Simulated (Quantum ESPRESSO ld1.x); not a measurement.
All-electron atom: Mo8+ in [Ar] 3d10 4s2 4p4 (the NIST ground configuration).

All-electron calculation, scalar-relativistic Kohn-Sham, LDA (Slater exchange, Perdew-Zunger correlation), spin-polarised, spherical densities, point nucleus; open shells are filled with parallel spins first. Program: ld1.x of Quantum ESPRESSO 7.5.

Energy parts (hartree):
part                      energy
total                 -4026.6564
kinetic                4151.4651
electron-nucleus      -9540.9752
Hartree                1477.7466
exchange-correlation   -114.8928

Orbitals (lengths in bohr, moments of r in powers of bohr):
| orbital | occ. | eigenvalue (hartree) | <r^4> | <r^2> |
|---|---|---|---|---|
| 1s up | 1 | -732.491 | 7.234e-06 | 0.001672 |
| 1s down | 1 | -732.474 | 7.234e-06 | 0.001672 |
| 2s up | 1 | -107.773 | 0.001339 | 0.02790 |
| 2s down | 1 | -107.761 | 0.001339 | 0.02790 |
| 2p up | 3 | -96.9553 | 0.0009579 | 0.02194 |
| 2p down | 3 | -96.9398 | 0.0009579 | 0.02194 |
| 3s up | 1 | -22.3561 | 0.06852 | 0.2105 |
| 3s down | 1 | -22.3363 | 0.06829 | 0.2103 |
| 3p up | 3 | -18.8088 | 0.07513 | 0.2149 |
| 3p down | 3 | -18.7870 | 0.07477 | 0.2145 |
| 3d up | 5 | -13.0258 | 0.08026 | 0.2045 |
| 3d down | 5 | -13.0032 | 0.07948 | 0.2038 |
| 4s up | 1 | -6.83134 | 2.059 | 1.197 |
| 4s down | 1 | -6.73086 | 2.076 | 1.199 |
| 4p up | 3 | -5.77709 | 2.760 | 1.374 |
| 4p down | 1 | -5.67829 | 2.805 | 1.382 |

The highest occupied level is 4p down at -154.51 eV. The density falls to 0.001 e/bohr^3 at r = 2.39 bohr. For comparison, the ionisation energy in NIST's Atomic Spectra Database is 164.1 eV (measured). In exact Kohn-Sham theory the highest level is minus the ionisation energy, but local and semilocal functionals leave it too shallow, through self-interaction and a potential that decays too fast; potentials with the right tail come closer.

Timing: the run behind this took 0.79 s on one thread (processor not recorded).
